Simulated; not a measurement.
## A ladder of methods for CH4FOSi (SMILES [CH2][SiH](O)F)

CH4FOSi has 8 atoms, charge 0, and is taken as a doublet. SMILES: `[CH2][SiH](O)F`. The shape was relaxed beforehand at r2SCAN/def2-SVP. This is one conformer, not always the lowest.

```
atom    x (Å)    y (Å)    z (Å)
   C  -1.1450   0.4978   0.2132
  Si   0.3663  -0.2858  -0.4878
   O   1.3678  -0.8877   0.6832
   F   1.1258   0.8695  -1.3463
   H  -1.4913   1.4930  -0.0903
   H  -1.7939  -0.0099   0.9372
   H   0.1011  -1.4252  -1.3953
   H   1.5615  -0.3090   1.4302
```

Each level gives the dissociation energy of the H8–O3 bond into doublet H and singlet CH3FOSi (shapes relaxed at r2SCAN/def2-SVP, no zero-point term) (eV). The values are calculated.

| level | kind | program | value (eV) | CPU time (all runs) |
| --- | --- | --- | --- | --- |
| UHF/def2-SVP | Hartree–Fock | unnamed code | 3.74 | 2 s |
| USVWN5/def2-SVP | LDA | unnamed code | 3.08 | 2.1 s |
| UPBE/def2-SVP | GGA | unnamed code | 3.00 | 4.5 s |
| U-r2SCAN/def2-SVP | meta-GGA | unnamed code | 3.39 | 8 s |
| UB3LYP/def2-SVP | global hybrid | unnamed code | 3.34 | 5.4 s |
| UCAM-B3LYP/def2-SVP | range-separated hybrid | unnamed code | 3.40 | 6.8 s |
| UB2PLYP/def2-SVP | double hybrid | unnamed code | 3.30 | 6.7 s |
| RPA@PBE/def2-SVP | RPA | unnamed code | 3.12 | 6.5 s |

The values span 3.00 to 3.74 eV. A fragment with an even electron count was run as a singlet and may have a lower triplet. Measured bond enthalpies also hold zero-point and thermal terms, a few tenths of an eV less. Times are those of the runs behind each value, whatever else they computed, on shared processors of several kinds: orders of magnitude only.

Hardware used for the timed runs behind this: one thread of Intel Xeon Platinum 8259CL (Skylake/Cascade Lake). The hosts were shared, and the program was a development build.
